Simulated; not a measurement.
Reactions of CH3GeNS (`N#C[S][GeH3]`).

Gas-phase electronic energies from the program, PBE0-D4/def2-TZVP geometries. CCSD(T)/CBS adds triple-zeta CCSD(T) − MP2 to the extrapolated MP2 energy (def2 sets, frozen cores). This one scheme is used for every species, atoms too. DFT in def2-TZVPP. B3LYP here is the variant with VWN-RPA as its local correlation; programs differ in this. Open shells (•) are unrestricted, without spin–orbit coupling. Spin–orbit coupling would lower the free atoms: a little for C, S; clearly for Ge. For Ge outer-core shells are correlated without core-valence functions, so the limit isn't a true one: a few kJ/mol of doubt a bond, and 10 to 20 or more in all where bonds break to atoms. Scalar relativity is left out up to krypton. Each species was taken in one conformer, which may not be the lowest.

```
                                        reaction  B3LYP-D4 (kJ/mol)  B97M-V (kJ/mol)  ωB97X-V (kJ/mol)  LDA (SPW92) (kJ/mol)  CCSD(T)/CBS(def2) (kJ/mol)
`N#C[S][GeH3]` + `CCO` → `CCOC#N` + `[SH][GeH3]`                 32               28                28                    24                          38
            `N#C[S][GeH3]` → `S=[C]1[NH][GeH2]1`                117              111               130                    58                         127
              `N#C[S][GeH3]` → `N#[C][GeH2][SH]`                -44              -41               -51                   -30                         -55
    `N#C[S][GeH3]` + NH₃ → `N#CN` + `[SH][GeH3]`                 12               12                 7                     1                          19
      `N#C[S][GeH3]` → C• + Ge• + 3 H• + N• + S•               2372             2407              2394                  2775                        2374
```

Largest T1 diagnostic: 0.017, for `S=[C]1[NH][GeH2]1`.

Wall-clock times of runs on species here (4 to 10 atoms): PBE0-D4/def2-TZVPP single point (8 runs), 0.46 to 4.2 s each; B97M-V/def2-TZVPP single point (8 runs), 1.2 to 12 s each; PBE0-D4/def2-TZVP relaxation (8 runs), 2.4 to 47 s each; PBE0-D4/def2-TZVP vibrational analysis (8 runs), 7.5 s to 2.3 min each. They ran on 2 to 4 threads of various AMD EPYC, Arm Neoverse and Intel Xeon processors (where recorded). Some hosts were shared, so the times are rough. The program was a development build.
